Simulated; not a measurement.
Relaxation of CH₄AsFS (8 atoms, charge 0, multiplicity 1), to a largest force component of 0.015 eV/Å in at most 40 steps.

Level of theory: RKS B3LYP-D4/def2-SVP.

```xyz
8
Properties=species:S:1:pos:R:3
F -0.885 0.755 0.678
C 0.173 0.375 -0.042
S 1.479 -0.041 1.100
As -0.212 -1.199 -1.115
H 0.515 1.183 -0.736
H 1.577 1.286 1.619
H 1.119 -1.923 -0.611
H 0.562 -0.566 -2.361
```

Q: Where does it end, and by what steps?

A: It converged. After 12 steps the energy has fallen by 0.404 eV; H7 moved furthest, 0.69 Å.

| step | energy less start (eV) | largest force component (eV/Å) | accepted |
| --- | --- | --- | --- |
| 0 | 0.0000 | 1.749 | yes |
| 1 | -0.3109 | 0.757 | yes |
| 2 | -0.3429 | 0.157 | yes |
| 3 | -0.3480 | 0.055 | yes |
| 4 | -0.3576 | 0.101 | yes |
| 5 | -0.3600 | 0.068 | yes |
| 6 | -0.3771 | 0.117 | yes |
| 7 | -0.3953 | 0.136 | yes |
| 8 | -0.3993 | 0.096 | yes |
| 9 | -0.4036 | 0.035 | yes |
| 10 | -0.4038 | 0.038 | yes |
| 11 | -0.4039 | 0.030 | yes |
| 12 | -0.4040 | 0.005 | yes |

```xyz
8
Properties=species:S:1:pos:R:3
F -0.918 0.385 0.835
C 0.161 0.419 -0.025
S 1.732 0.188 0.848
As -0.152 -1.010 -1.410
H 0.157 1.395 -0.536
H 1.715 1.368 1.520
H 0.463 -2.124 -0.561
H 1.169 -0.749 -2.138
```

Whether the end is a true minimum wasn't checked by a vibrational analysis.

Time of the run: 22 s on 2 threads of Intel(R) Xeon(R) Gold 6455B (Sapphire Rapids), on a shared host, peak memory 0.23 GiB.
